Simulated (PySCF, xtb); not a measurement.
C2H2F2Si, SMILES C#C[SiH](F)F.

Harmonic wavenumbers (cm⁻¹) from GFN2-xTB in xtb 6.7.1 at its own minimum, in rising order: 120, 157, 228, 285, 324, 623, 628, 689, 690, 699, 856, 880, 2219, 2447, 3363.

**Question.** What does PBE-D3(BJ)/def2-SVP in PySCF 2.14.0 give at its own minimum? (The exact figures need the calculation; the answer reports its results.)

**Answer.** 126, 163, 284, 338, 402, 636, 714, 716, 799, 806, 876, 952, 2098, 2261, 3387. Paired by order, the mean absolute difference is 64 cm⁻¹ and the zero-point energies are 20.3 and 20.8 kcal/mol.
